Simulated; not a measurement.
**Molecular dynamics of CH₅As**

input.yaml

```yaml
crystal:
  periodic: [false, false, false]
  atoms:
    - { symbol: C, position_ang: [-0.551139, -0.786931, -0.317053] }
    - { symbol: As, position_ang: [0.492966, 0.550421, 0.407402] }
    - { symbol: H, position_ang: [-0.285161, -1.761563, 0.068167] }
    - { symbol: H, position_ang: [1.346092, -0.545226, -0.351151] }
    - { symbol: H, position_ang: [-1.544686, -0.669136, -0.736557] }
    - { symbol: H, position_ang: [-0.071531, 1.530098, 1.524234] }
    - { symbol: H, position_ang: [0.674661, 1.614337, -0.64064] }
basis:
  gaussian: { orbitals: def2-TZVP }
hamiltonian:
  xc: r2scan
  dispersion: d4
md:
  timestep: 0.5
  n_steps: 200
  ensemble: nve
  temperature: 300.0
  initial_velocities: maxwell_boltzmann
  seed: 9191
```

Command:

```bash
$ dft run input.yaml --threads 2 --pin off --max-ram 3072MiB --backend cpu --events-out ev --progress --plain --runs-dir out
```

It starts at the highest image of a converged band. Of that band: Neighbouring images differ by up to 1.7 eV, so the band resolves the path poorly. A vibrational analysis at the climbing image gives one clearly imaginary mode, 1019i cm⁻¹: a first-order saddle point.

Output, in part (step lines, the closing report, with atoms numbered from 0):

```
md step     0: t =     0.00 fs  T =   300.0 K  F+E_penalty+E_count = -61955.06749989 eV  E_kin = 0.193890 eV  conserved = -61954.87360989 eV  (30 SCF iters)
md step     1: t =     0.50 fs  T =   293.1 K  F+E_penalty+E_count = -61955.06302602 eV  E_kin = 0.189459 eV  conserved = -61954.87356733 eV  (34 SCF iters)
md step     2: t =     1.00 fs  T =   273.9 K  F+E_penalty+E_count = -61955.05046452 eV  E_kin = 0.177033 eV  conserved = -61954.87343135 eV  (34 SCF iters)
md step     3: t =     1.50 fs  T =   245.6 K  F+E_penalty+E_count = -61955.03199153 eV  E_kin = 0.158761 eV  conserved = -61954.87323093 eV  (33 SCF iters)
md step     4: t =     2.00 fs  T =   213.2 K  F+E_penalty+E_count = -61955.01078453 eV  E_kin = 0.137772 eV  conserved = -61954.87301293 eV  (33 SCF iters)
md step     5: t =     2.50 fs  T =   181.7 K  F+E_penalty+E_count = -61954.99028638 eV  E_kin = 0.117459 eV  conserved = -61954.87282758 eV  (33 SCF iters)
md step     6: t =     3.00 fs  T =   155.8 K  F+E_penalty+E_count = -61954.97342472 eV  E_kin = 0.100714 eV  conserved = -61954.87271063 eV  (33 SCF iters)
md step     7: t =     3.50 fs  T =   138.3 K  F+E_penalty+E_count = -61954.96205511 eV  E_kin = 0.089383 eV  conserved = -61954.87267244 eV  (33 SCF iters)
[... lines left out ...]
Total energy: -61956.96364036 eV, -2276.8764178448 hartree
Atom 0 at    -0.670531    -0.995913    -0.428365 Å, force    -0.098204     1.094436    -3.369307 eV/Å
Atom 1 at     0.556265     0.593513     0.437121 Å, force    -3.827990     0.974515     0.110601 eV/Å
Atom 2 at    -0.656194    -1.420700     0.587706 Å, force     0.081477    -1.355607    -1.175871 eV/Å
Atom 3 at    -0.072201    -1.336935    -1.500509 Å, force    -1.090878     0.147637     3.842598 eV/Å
Atom 4 at    -1.785132    -0.946982    -0.887970 Å, force     2.413482     0.751736     1.621812 eV/Å
Atom 5 at    -0.890982     1.334669     1.205619 Å, force     2.129278    -1.312549    -0.565364 eV/Å
Atom 6 at     0.241716     1.825699    -0.423351 Å, force     0.392835    -0.300168    -0.464469 eV/Å
Dipole moment:    -0.016934    -0.089778    -0.108131 e Å
```

The steps, from the saved trajectory:

```csv
time (fs),T (K),potential energy less start (eV),conserved less start (meV/atom)
0,300,0.000,0.00
3,156,0.094,0.13
6,166,0.087,0.08
9,229,0.046,0.07
12,333,-0.020,0.21
15,1236,-0.602,0.44
18,4168,-2.505,-0.83
21,5146,-3.137,-0.76
24,3611,-2.139,0.19
27,2874,-1.663,0.12
30,4094,-2.455,-0.38
33,2409,-1.346,2.39
36,2908,-1.691,-0.80
39,1604,-0.843,0.01
42,3139,-1.836,-0.21
45,3274,-1.921,0.24
48,3343,-1.973,-0.84
51,2034,-1.120,0.12
54,2906,-1.684,0.08
57,3579,-2.133,-2.00
60,3056,-1.791,-1.44
63,2061,-1.138,0.02
66,2586,-1.476,0.17
69,4072,-2.452,-2.05
72,3147,-1.845,-0.80
75,3230,-1.894,-0.05
78,3967,-2.372,-0.30
81,3684,-2.190,-0.47
84,3027,-1.769,-0.87
87,2298,-1.291,0.09
90,3275,-1.926,-0.37
93,3547,-2.101,-0.30
96,4008,-2.406,-1.28
99,3110,-1.815,0.22
```

The run went to its last step. The conserved energy stayed within 3.8 meV per atom of its start (net change 0.16 meV per atom), so there is no drift, though single steps change it by up to 28 meV in the whole system, a sign of fast motions only just resolved. The kinetic energy rose, since the run started high on the potential surface and went downhill. A run of 0.1 ps of so small a system gives no equilibrium averages. The orbitals stay closed-shell, which can raise the energy where a bond breaks towards radicals; this wasn't checked here.

Between its relaxed ends the band would form As2–H4 and break C1–H4. These pairs go: As2–H4 1.58 → 2.81 Å, C1–H4 1.91 → 1.27 Å. In the last frame they stand as before the step (other bonds may differ from the relaxed reactants and products). These pairs come and go: their bonding changes 10 times, last at 66 of 100 fs, so the outcome isn't settled. It ends as one piece, CH5As. Pairs count as bonded within 1.25 times the sum of covalent radii (0.12 Å more for H–H).

Last frame:

```xyz
7
Properties=species:S:1:pos:R:3
C -0.670 -0.996 -0.428
As 0.556 0.594 0.437
H -0.656 -1.421 0.588
H -0.072 -1.337 -1.500
H -1.785 -0.947 -0.888
H -0.891 1.335 1.206
H 0.242 1.826 -0.423
```

Run time: 2.3 min on 2 threads of AMD EPYC 9R45 (Zen 5), with other jobs on the host, peak memory 0.2 GiB.
